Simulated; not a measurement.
All-electron atom: the calcium ion Ca18+ in [He] (the NIST ground configuration).

All-electron calculation, scalar-relativistic Kohn-Sham, LDA (Slater exchange, VWN5 correlation), spin-polarised, spherical densities, finite nucleus; Fermi nuclear charge, rms radius 3.4776 fm. Program: a radial shooting solver on a logarithmic mesh with Libxc functionals.

Energy parts (eV):
part                      energy
total                 -10562.343
kinetic                10668.633
electron-nucleus      -21607.628
Hartree                  671.461
exchange-correlation    -294.810

Orbitals (lengths in bohr, moments of r in powers of bohr; r(max) is where P^2 peaks):
orbital	occ.	eigenvalue (eV)	<r^2>	r(max)
1s	2	-4993.733	0.007769	0.05018
2s	0	-1174.268	0.1153	0.2719
2p	0	-1144.110	0.08589	0.2125

The highest occupied level is 1s at -4993.7 eV. Summed over all electrons, <r^2> = 0.01554 bohr^2, which gives a Langevin (diamagnetic) susceptibility term of -0.0123 x 10^-6 cm^3/mol.

Run on one thread of a shared host, so times are rough (Intel(R) Xeon(R) Platinum 8259CL CPU @ 2.50GHz): 0.06 s of CPU time, 0.06 s wall, 12 iterations on 2189 mesh points.
